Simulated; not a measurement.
Results of a calculation; reference values are marked as such.
Species: Ar4+. Configuration: [Ne] 3s2 3d2 (not the ground configuration).

Level of theory: scalar-relativistic Kohn-Sham, PBE, spin-polarised, spherical densities, finite nucleus; open shells are filled with parallel spins first; Fermi nuclear charge, rms radius 3.4274 fm (a radial shooting solver on a logarithmic mesh with Libxc functionals).

Energy parts (eV):
part                      energy
total                 -14211.206
kinetic                14289.681
electron-nucleus      -32958.920
Hartree                 5239.362
exchange-correlation    -781.330

Orbitals (lengths in bohr, moments of r in powers of bohr; <r^-3> diverges for s and p1/2):
[
 {"orbital": "1s up", "occ.": "1", "eigenvalue (eV)": "-3198.488", "<1/r>": "17.70", "<r^-3>": "-", "<r>": "0.08570", "<r^4>": "0.0002518"},
 {"orbital": "1s down", "occ.": "1", "eigenvalue (eV)": "-3198.519", "<1/r>": "17.70", "<r^-3>": "-", "<r>": "0.08570", "<r^4>": "0.0002518"},
 {"orbital": "2s up", "occ.": "1", "eigenvalue (eV)": "-368.6012", "<1/r>": "3.568", "<r^-3>": "-", "<r>": "0.4123", "<r^4>": "0.07262"},
 {"orbital": "2s down", "occ.": "1", "eigenvalue (eV)": "-368.0005", "<1/r>": "3.574", "<r^-3>": "-", "<r>": "0.4116", "<r^4>": "0.07196"},
 {"orbital": "2p up", "occ.": "3", "eigenvalue (eV)": "-302.1537", "<1/r>": "3.473", "<r^-3>": "128.5", "<r>": "0.3740", "<r^4>": "0.06343"},
 {"orbital": "2p down", "occ.": "3", "eigenvalue (eV)": "-301.6765", "<1/r>": "3.479", "<r^-3>": "129.0", "<r>": "0.3732", "<r^4>": "0.06259"},
 {"orbital": "3s up", "occ.": "1", "eigenvalue (eV)": "-84.3648", "<1/r>": "1.118", "<r^-3>": "-", "<r>": "1.247", "<r^4>": "4.832"},
 {"orbital": "3s down", "occ.": "1", "eigenvalue (eV)": "-81.1239", "<1/r>": "1.120", "<r^-3>": "-", "<r>": "1.248", "<r^4>": "4.908"},
 {"orbital": "3p up", "occ.": "0", "eigenvalue (eV)": "-68.1841", "<1/r>": "1.026", "<r^-3>": "16.02", "<r>": "1.324", "<r^4>": "6.541"},
 {"orbital": "3p down", "occ.": "0", "eigenvalue (eV)": "-65.0055", "<1/r>": "1.025", "<r^-3>": "16.01", "<r>": "1.329", "<r^4>": "6.742"},
 {"orbital": "3d up", "occ.": "2", "eigenvalue (eV)": "-44.8204", "<1/r>": "0.8303", "<r^-3>": "1.263", "<r>": "1.468", "<r^4>": "11.62"},
 {"orbital": "3d down", "occ.": "0", "eigenvalue (eV)": "-41.8328", "<1/r>": "0.8250", "<r^-3>": "1.261", "<r>": "1.487", "<r^4>": "12.51"},
 {"orbital": "4s up", "occ.": "0", "eigenvalue (eV)": "-32.3849", "<1/r>": "0.4940", "<r^-3>": "-", "<r>": "2.792", "<r^4>": "107.7"},
 {"orbital": "4d up", "occ.": "0", "eigenvalue (eV)": "-20.4760", "<1/r>": "0.3855", "<r^-3>": "0.3807", "<r>": "3.506", "<r^4>": "290.0"}
]

The highest occupied level is 3d up at -44.820 eV. The configuration is held as typed, so some empty levels lie below it. The electron density at the nucleus is 4369 e/bohr^3 (large components only).

The run behind this needed 0.21 s of wall time on one thread (processor not recorded).
